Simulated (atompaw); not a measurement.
**PBE PAW (atompaw) dataset for radium, scalar-relativistic all-electron reference.**

Ra (Z = 88), PAW, made with atompaw 4.2.0.5 (PBE, scalar-relativistic). Core [Xe] 4f14 5d10 6s2, reference 6p6 6d0 7s2 7p0. Waves: 7s (bound); 7s channel at 3.15 Ry; 6p (bound); 7p (bound, empty); 6d (bound, empty); 6d channel at 0.4 Ry. Local part: bessel scheme, radius 2.75 bohr. Core correction: smooth core density matched at 1.95 bohr. Augmentation charge: sinc compensation charge, radius 2.55 bohr; PAW radius 3.00 bohr; waves and projectors: bloechl.

All-electron outer shells of the reference configuration (PBE, scalar-relativistic, ld1.x):

| shell | level (eV) | outermost node (bohr) | outermost maximum (bohr) |
| --- | --- | --- | --- |
| 5d | -69.20 | 0.46 | 0.88 |
| 6s | -34.97 | 0.86 | 1.53 |
| 6p | -16.58 | 0.98 | 1.84 |
| 7s | -3.28 | 2.00 | 4.10 |
| 6d | -1.31 | 1.22 | 3.03 |
| 7p | -1.01 | 2.56 | 5.74 |

Q: Does this generation succeed?

A: No. atompaw 4.2.0.5 stopped with "atompaw: terminating projector 1000": the iteration for the Blöchl projector did not settle.

The atompaw run behind this lasted 8.7 s of wall time on one thread (processor not recorded).
